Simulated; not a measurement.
**Molecular dynamics of C2H8AlN**

Input:

```yaml
crystal:
  periodic: [false, false, false]
  atoms:
    - { symbol: Al, position_ang: [-0.1275, -0.6129, -0.3251] }
    - { symbol: C, position_ang: [0.3865, 0.7471, 1.4473] }
    - { symbol: "N", position_ang: [0.0357, -1.8492, 0.8429] }
    - { symbol: H, position_ang: [0.2575, -0.648, 1.4111] }
    - { symbol: C, position_ang: [-0.4323, 0.3288, -2.0709] }
    - { symbol: H, position_ang: [-0.4827, 1.4053, 1.419] }
    - { symbol: H, position_ang: [1.2136, 1.2922, 0.9888] }
    - { symbol: H, position_ang: [0.6491, 0.6499, 2.5015] }
    - { symbol: H, position_ang: [0.0024, -2.8256, 1.0958] }
    - { symbol: H, position_ang: [-0.7538, 1.3739, -1.9665] }
    - { symbol: H, position_ang: [-1.2118, -0.1969, -2.6416] }
    - { symbol: H, position_ang: [0.4634, 0.3352, -2.7024] }
magnetization:
  spin_polarized: true
basis:
  gaussian: { orbitals: STO-3G }
hamiltonian:
  xc: pbe0
md:
  timestep: 0.5
  n_steps: 150
  ensemble: nve
  temperature: 100.0
  initial_velocities: maxwell_boltzmann
  seed: 318728
```

Launched with:

```bash
$ dft run input.yaml --threads 1 --pin off --max-ram 2048MiB --backend cpu --events-out ev --progress --plain --runs-dir out
```

It starts from a rough guess of a transition structure, not a stationary point.

Output, in part (one step line in 6, the closing report, with atoms numbered from 0):

```
md step     0: t =     0.00 fs  T =   100.0 K  F+E_penalty+E_count = -10156.35288243 eV  E_kin = 0.129260 eV  conserved = -10156.22362243 eV  (27 SCF iters)
md step     6: t =     3.00 fs  T =   443.7 K  F+E_penalty+E_count = -10156.79679722 eV  E_kin = 0.573469 eV  conserved = -10156.22332784 eV  (28 SCF iters)
md step    12: t =     6.00 fs  T =  1255.9 K  F+E_penalty+E_count = -10157.85004237 eV  E_kin = 1.623334 eV  conserved = -10156.22670822 eV  (26 SCF iters)
md step    18: t =     9.00 fs  T =  1797.7 K  F+E_penalty+E_count = -10158.55544045 eV  E_kin = 2.323769 eV  conserved = -10156.23167103 eV  (26 SCF iters)
md step    24: t =    12.00 fs  T =  1681.2 K  F+E_penalty+E_count = -10158.39604399 eV  E_kin = 2.173069 eV  conserved = -10156.22297465 eV  (26 SCF iters)
md step    30: t =    15.00 fs  T =  2449.8 K  F+E_penalty+E_count = -10159.40580654 eV  E_kin = 3.166607 eV  conserved = -10156.23919934 eV  (25 SCF iters)
md step    36: t =    18.00 fs  T =  2749.0 K  F+E_penalty+E_count = -10159.79291030 eV  E_kin = 3.553325 eV  conserved = -10156.23958515 eV  (25 SCF iters)
md step    42: t =    21.00 fs  T =  1761.8 K  F+E_penalty+E_count = -10158.49969477 eV  E_kin = 2.277249 eV  conserved = -10156.22244605 eV  (26 SCF iters)
md step    48: t =    24.00 fs  T =  1830.8 K  F+E_penalty+E_count = -10158.60338961 eV  E_kin = 2.366479 eV  conserved = -10156.23691012 eV  (25 SCF iters)
md step    54: t =    27.00 fs  T =  2018.8 K  F+E_penalty+E_count = -10158.84427987 eV  E_kin = 2.609543 eV  conserved = -10156.23473672 eV  (26 SCF iters)
md step    60: t =    30.00 fs  T =  2149.6 K  F+E_penalty+E_count = -10159.00081393 eV  E_kin = 2.778530 eV  conserved = -10156.22228385 eV  (27 SCF iters)
md step    66: t =    33.00 fs  T =  3415.9 K  F+E_penalty+E_count = -10160.65729270 eV  E_kin = 4.415398 eV  conserved = -10156.24189451 eV  (25 SCF iters)
md step    72: t =    36.00 fs  T =  3228.1 K  F+E_penalty+E_count = -10160.40927176 eV  E_kin = 4.172667 eV  conserved = -10156.23660493 eV  (24 SCF iters)
md step    78: t =    39.00 fs  T =  2237.2 K  F+E_penalty+E_count = -10159.11433525 eV  E_kin = 2.891752 eV  conserved = -10156.22258317 eV  (25 SCF iters)
md step    84: t =    42.00 fs  T =  2335.8 K  F+E_penalty+E_count = -10159.25663735 eV  E_kin = 3.019279 eV  conserved = -10156.23735839 eV  (26 SCF iters)
md step    90: t =    45.00 fs  T =  1788.1 K  F+E_penalty+E_count = -10158.54430574 eV  E_kin = 2.311316 eV  conserved = -10156.23298951 eV  (27 SCF iters)
md step    96: t =    48.00 fs  T =  1154.6 K  F+E_penalty+E_count = -10157.71357138 eV  E_kin = 1.492419 eV  conserved = -10156.22115189 eV  (28 SCF iters)
md step   102: t =    51.00 fs  T =  2024.4 K  F+E_penalty+E_count = -10158.85599375 eV  E_kin = 2.616803 eV  conserved = -10156.23919052 eV  (27 SCF iters)
md step   108: t =    54.00 fs  T =  2000.5 K  F+E_penalty+E_count = -10158.82028950 eV  E_kin = 2.585818 eV  conserved = -10156.23447148 eV  (27 SCF iters)
md step   114: t =    57.00 fs  T =  1420.5 K  F+E_penalty+E_count = -10158.05918621 eV  E_kin = 1.836175 eV  conserved = -10156.22301122 eV  (27 SCF iters)
md step   120: t =    60.00 fs  T =  1858.4 K  F+E_penalty+E_count = -10158.63794333 eV  E_kin = 2.402109 eV  conserved = -10156.23583440 eV  (27 SCF iters)
md step   126: t =    63.00 fs  T =  1381.2 K  F+E_penalty+E_count = -10158.01303525 eV  E_kin = 1.785317 eV  conserved = -10156.22771873 eV  (28 SCF iters)
md step   132: t =    66.00 fs  T =   891.0 K  F+E_penalty+E_count = -10157.37446327 eV  E_kin = 1.151658 eV  conserved = -10156.22280569 eV  (28 SCF iters)
md step   138: t =    69.00 fs  T =  1559.8 K  F+E_penalty+E_count = -10158.24913550 eV  E_kin = 2.016147 eV  conserved = -10156.23298826 eV  (27 SCF iters)
md step   144: t =    72.00 fs  T =  1776.3 K  F+E_penalty+E_count = -10158.52078236 eV  E_kin = 2.296102 eV  conserved = -10156.22468048 eV  (25 SCF iters)
md step   150: t =    75.00 fs  T =  1902.9 K  F+E_penalty+E_count = -10158.68555004 eV  E_kin = 2.459709 eV  conserved = -10156.22584082 eV  (24 SCF iters)
Total energy: -10158.68556924 eV, -373.3248088653 hartree
Atom 0 at    -0.010443    -0.346452     0.172503 Å, force    -0.271546     0.426674    -2.785742 eV/Å
Atom 1 at     0.311924     1.202342     1.069395 Å, force     0.043541     1.215561     1.825063 eV/Å
Atom 2 at    -0.112504    -2.022345     0.053702 Å, force     0.844423    -2.608349     2.081268 eV/Å
Atom 3 at     0.175763    -2.780108     0.842988 Å, force    -0.879296     1.391943    -3.742545 eV/Å
Atom 4 at    -0.404028    -0.273787    -1.663678 Å, force    -0.266324     0.745075    -1.809944 eV/Å
Atom 5 at    -0.177772     2.100688     0.589574 Å, force     0.621868    -1.212376     0.845808 eV/Å
Atom 6 at     1.388691     1.398177     1.248743 Å, force    -0.722607     0.094197    -0.016836 eV/Å
Atom 7 at    -0.163190     0.938861     2.038852 Å, force     0.343706     1.356831     0.006487 eV/Å
Atom 8 at    -0.180050    -2.106522    -1.054222 Å, force     0.599119    -2.310997     3.944221 eV/Å
Atom 9 at    -0.703890     0.614084    -2.232931 Å, force     0.015060     0.026836     0.222692 eV/Å
Atom 10 at    -1.166498    -1.039108    -1.826419 Å, force    -0.691644     0.459007    -0.351215 eV/Å
Atom 11 at     0.442483    -0.710485    -2.203192 Å, force     0.363699     0.415599    -0.219255 eV/Å
Dipole moment:     0.131163    -0.137040     0.332102 e Å
```

All steps were run. The conserved energy stayed within 1.7 meV per atom of its start (net change -0.18 meV per atom), so the integration is sound. The system heated up, since it started high on the potential surface and ran downhill. A run of 0.075 ps of so small a system gives no equilibrium averages. The orbitals stay closed-shell, which can raise the energy where a bond breaks towards radicals; this wasn't checked here. Limits of this set-up: minimal basis.

The step under study would form C2–H4 and break Al1–C2, N3–H4. These pairs go: C2–H4 1.40 → 3.99 Å, Al1–C2 2.29 → 1.82 Å, N3–H4 1.35 → 1.13 Å. In the last frame they stand as before the step (other bonds may differ from the relaxed reactants and products). Also parted: Al1–H4 1.78 → 2.53 Å. It ends as one piece, C2H8AlN. Pairs count as bonded within 1.25 times the sum of covalent radii (0.12 Å more for H–H).

Last frame:

```xyz
12
Properties=species:S:1:pos:R:3
Al -0.010 -0.346 0.172
C 0.312 1.202 1.069
N -0.113 -2.022 0.054
H 0.176 -2.780 0.843
C -0.404 -0.274 -1.664
H -0.178 2.101 0.590
H 1.389 1.398 1.249
H -0.163 0.939 2.039
H -0.180 -2.107 -1.054
H -0.704 0.614 -2.233
H -1.167 -1.039 -1.826
H 0.443 -0.711 -2.203
```

Time of the run: 7.9 min on 1 CPU thread of a shared host.
